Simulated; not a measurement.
All-electron atom: the bromine ion Br3+ in [Ar] 3d10 4s1.75 4p2 4d0.25 (fractional occupations, a model configuration). All-electron calculation, Dirac Kohn-Sham, PBE, spin-unpolarised, spherical densities, finite nucleus; open shells fill j = l - 1/2 first; Fermi nuclear charge, rms radius 4.1629 fm. Program: a radial shooting solver on a logarithmic mesh with Libxc functionals.

Normalised radial functions P(r) = r R(r) (large component), r in bohr:

r	3d5/2	4s1/2	4p3/2
0.003761	0.0000	0.0670	0.0022
0.004976	0.0001	0.0839	0.0038
0.006531	0.0002	0.1029	0.0063
0.008573	0.0004	0.1237	0.0105
0.01134	0.0009	0.1452	0.0174
0.01489	0.0020	0.1630	0.0280
0.01954	0.0042	0.1727	0.0442
0.02586	0.0091	0.1663	0.0689
0.03394	0.0188	0.1352	0.1025
0.04455	0.0378	0.0715	0.1455
0.05895	0.0751	-0.0299	0.1953
0.07737	0.1403	-0.1501	0.2376
0.1016	0.2492	-0.2562	0.2526
0.1344	0.4216	-0.2911	0.2098
0.1764	0.6502	-0.1958	0.0888
0.2315	0.9146	0.0342	-0.1025
0.3063	1.1614	0.3193	-0.3090
0.4021	1.2912	0.4686	-0.4105
0.532	1.2421	0.3310	-0.3107
0.6983	1.0220	-0.0792	-0.0059
0.9166	0.7075	-0.5701	0.3991
1.213	0.3926	-0.8905	0.7402
1.592	0.1724	-0.8732	0.8460
2.089	0.0547	-0.5942	0.6912
2.765	0.0107	-0.2667	0.3938
3.629	0.0012	-0.0775	0.1539
4.763	0.0001	-0.0127	0.0368
6.302	0.0000	-0.0009	0.0043
8.272	0.0000	0.0000	0.0002

3d5/2: eigenvalue -105.61 eV, 0 radial nodes, <r> = 0.589 bohr, 90 % of the charge inside 0.968 bohr. 4s1/2: eigenvalue -54.834 eV, 3 radial nodes at r = 0.0548, 0.224, 0.668 bohr, <r> = 1.54 bohr, 90 % of the charge inside 2.25 bohr. 4p3/2 (empty): eigenvalue -40.208 eV, 2 radial nodes at r = 0.202, 0.701 bohr, <r> = 1.77 bohr, 90 % of the charge inside 2.61 bohr.

Timing: the run behind this needed 0.1 s on one thread (processor not recorded).
